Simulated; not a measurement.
Cu(IH)(SeMe) (C4H7CuN2Se), relaxed as a singlet with RKS PBE0-D4/def2-SVP, starting from the GFN2-xTB geometry. Force threshold 0.02 eV/Å.

The relaxation made no stability test and no search for a lower SCF solution.

Start:

Cartesian coordinates in Å:
```
Cu -1.191 -0.478 -0.056
C 0.571 -0.383 0.704
N 1.671 -1.073 0.340
C 2.754 -0.735 1.106
C 2.323 0.200 1.984
N 0.995 0.397 1.720
H 1.681 -1.752 -0.404
H 3.719 -1.174 0.968
H 2.844 0.727 2.756
H 0.397 1.036 2.218
Se -3.297 -0.578 -0.984
C -3.133 0.776 -2.399
H -2.927 1.742 -1.946
H -4.078 0.805 -2.933
H -2.329 0.491 -3.073
```

```json
{"step": "1", "energy (eV)": "-117191.6180", "largest force component (eV/Å)": "0.991", "SCF passes": "19"}
{"step": "2", "energy (eV)": "-117191.6696", "largest force component (eV/Å)": "0.360", "SCF passes": "23"}
{"step": "3", "energy (eV)": "-117191.6737", "largest force component (eV/Å)": "0.066", "SCF passes": "23"}
{"step": "4", "energy (eV)": "-117191.6743", "largest force component (eV/Å)": "0.044", "SCF passes": "15"}
{"step": "5", "energy (eV)": "-117191.6744", "largest force component (eV/Å)": "0.025", "SCF passes": "15"}
{"step": "6", "energy (eV)": "-117191.6745", "largest force component (eV/Å)": "0.009", "SCF passes": "15"}
```

Force components are those of the run's own axes.

End:

```xyz
15

Cu   -1.196   -0.465   -0.077
C     0.550   -0.378    0.688
N     1.662   -1.063    0.338
C     2.756   -0.737    1.107
C     2.323    0.200    1.990
N     0.989    0.393    1.709
H     1.660   -1.740   -0.414
H     3.736   -1.186    0.971
H     2.849    0.732    2.778
H     0.377    1.034    2.198
Se   -3.282   -0.598   -0.958
C    -3.116    0.758   -2.373
H    -2.900    1.751   -1.956
H    -4.076    0.807   -2.904
H    -2.333    0.492   -3.097
```

By distances, no bond broke or formed. The bond that changes most is Cu1–Se11, from 2.30 to 2.27 Å (atoms count from 1).

No frequencies were taken in this run, so the end may be a saddle point.

Run time 34 s (4 threads of Arm Neoverse V1 on a shared host).
